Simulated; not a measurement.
Reactions of `[BH2][GeH2][C](C)=N`.

Program: an electronic-structure code. Geometries: PBE0-D4/def2-TZVP. ΔE: electronic, gas phase. CCSD(T)/CBS is the MP2 limit (def2-TZVPP, def2-QZVPP) plus CCSD(T) − MP2 in def2-TZVPP, frozen cores. This one scheme is used for every species, atoms too. Functionals use def2-TZVPP. Open shells (•) are unrestricted, without spin–orbit coupling. Spin–orbit coupling would lower the free atoms: a little for B, C; clearly for Ge. Bonds to Br, Ge, Se are less sure, by a few kJ/mol each and by 10 to 20 or more in all where they break to atoms, as the def2 sets lack core-valence functions. Scalar relativity is left out up to krypton. One conformer a species, not always the lowest.

| reaction | PBE-D4 (kcal/mol) | MP2/CBS(def2) (kcal/mol) | PBE0-D4 (kcal/mol) | B2PLYP (kcal/mol) | CCSD(T)/CBS(def2) (kcal/mol) |
| --- | --- | --- | --- | --- | --- |
| `[BH2][GeH2][C](C)=N` + H₂ → `C[C](=N)[GeH3]` + BH₃ | -2.3 | -4.9 | -4.6 | -7.1 | -5.1 |
| `[BH2][GeH2][C](C)=N` → B• + 2 C• + Ge• + 8 H• + N• | 1106.8 | 1092.4 | 1088.7 | 1075.4 | 1084.4 |
| `[BH2][GeH2][C](C)=N` → `[GeH2]` + `BC(C)=N` | 33.4 | 38.0 | 35.2 | 30.5 | 34.7 |
| `[BH2][GeH2][C](C)=N` + CH₃OH → `[BH2][GeH2][O]C` + `CC=N` | -6.8 | -8.6 | -8.1 | -10.9 | -8.8 |
| `[BH2][GeH2][C](C)=N` + `C[Si](O)(O)O` → `BO[Si](C)(O)O` + `C[C](=N)[GeH3]` | -32.9 | -35.0 | -34.0 | -36.3 | -34.4 |
| `[BH2][GeH2][C](C)=N` + HBr → `[BH2][GeH2][Br]` + `CC=N` | -21.6 | -23.5 | -24.2 | -25.0 | -23.1 |
| `[BH2][GeH2][C](C)=N` + `Cl[SiH2][SeH]` → `B[Se][SiH2]Cl` + `C[C](=N)[GeH3]` | -24.1 | -25.9 | -24.4 | -24.7 | -24.3 |
| `[BH2][GeH2][C](C)=N` + `CC=N` → `BN=CC` + `C[C](=N)[GeH3]` | -34.3 | -31.6 | -33.2 | -33.6 | -30.4 |
| `[BH2][GeH2][C](C)=N` + HCl → `[BH2][GeH2][Cl]` + `CC=N` | -19.3 | -20.7 | -21.6 | -22.8 | -20.5 |
| `[BH2][GeH2][C](C)=N` + H₂O → `C[C](=N)[GeH2][OH]` + BH₃ | -4.4 | -8.0 | -5.8 | -9.8 | -6.9 |

Largest T1 diagnostic: 0.015, for `BC(C)=N`.

Wall-clock times of runs on species here (2 to 13 atoms): PBE0-D4/def2-TZVPP single point (20 runs), 0.05 to 7.5 s each on 2 to 4 threads, plus one NVIDIA H100 GPU for 2 of the runs; CCSD(T)/def2-TZVPP single point (20 runs), 0.1 s to 6.6 min each on 2 to 4 threads, plus one NVIDIA H100 GPU for 2 of the runs. They ran on various AMD EPYC and Arm Neoverse processors (where recorded). Some hosts and some GPUs were shared, and the program was a development build.
